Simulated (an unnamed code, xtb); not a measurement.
# Two structures of CHAlNNa

We compare a, a singlet given by its coordinates, with b, a singlet given by its coordinates. Both are isolated molecules in the gas phase, relaxed with PBE0-D3(BJ)/def2-SVP.

a (Å):

```xyz
5

C    -1.2406   -0.8005    0.1501
Al   -0.1576    1.7623   -1.0796
N    -0.7914    0.1460   -0.3921
Na   -0.7488    4.0549    0.6044
H     0.5625    1.3820   -2.4709
```

Close contacts (Å): C1–N3 1.18, Al2–N3 1.87, Al2–Na4 2.91, Al2–H5 1.61.

b (Å):

| atom | x (Å) | y (Å) | z (Å) |
| --- | --- | --- | --- |
| C | -2.2730 | 1.0415 | -0.5871 |
| Al | 0.7709 | 1.6253 | -0.7768 |
| N | -1.1999 | 1.4532 | -0.8513 |
| Na | -0.5511 | -0.2871 | 0.8949 |
| H | 1.0239 | 2.7953 | -1.8669 |

Close contacts (Å): C1–N3 1.18, C1–Na4 2.63, Al2–N3 1.98, Al2–Na4 2.86, N3–Na4 2.55, Al2–H5 1.62.

Question: Estimate E(b) − E(a) at the level CCSD(T)/def2-TZVPP.

Answer: Too close to call at this level: CCSD(T)/def2-TZVPP gives E(b) − E(a) = −0.042 eV.

Level by level:

| level | geometry | E(b) − E(a) (eV) | departure from the last row (eV) | job, with rough time for the two |
| --- | --- | --- | --- | --- |
| PBE0-D3(BJ)/def2-SVP | PBE0-D3(BJ)/def2-SVP | −0.026 | +0.015 | optimisation, 99 s |
| HF/def2-TZVPP | PBE0-D3(BJ)/def2-SVP | +0.133 | +0.174 | part of the CCSD(T) run |
| MP2/def2-TZVPP | PBE0-D3(BJ)/def2-SVP | −0.045 | −0.003 | part of the CCSD(T) run |
| CCSD(T)/def2-TZVPP | PBE0-D3(BJ)/def2-SVP | −0.042 |  | single point, 2.1 min |

The largest departure from CCSD(T)/def2-TZVPP is that of HF/def2-TZVPP, 0.174 eV. Levels run at GFN2-xTB geometries aren't shown.

With harmonic frequencies from PBE0-D3(BJ)/def2-SVP (ideal gas, rigid rotor, one conformer each, 298.15 K, 1 atm): on the last row, ΔE + ΔZPE = −0.052 eV. A mode under 50 cm⁻¹ makes harmonic enthalpies and free energies unreliable, so none is given.

The correlated steps freeze 8 core orbitals; the last core shell of Na is correlated, in a basis made for valence electrons. Run with the unnamed code; the last row on 1 thread of Intel(R) Xeon(R) Processor @ 2.50GHz (Skylake/Cascade Lake) on a shared host.
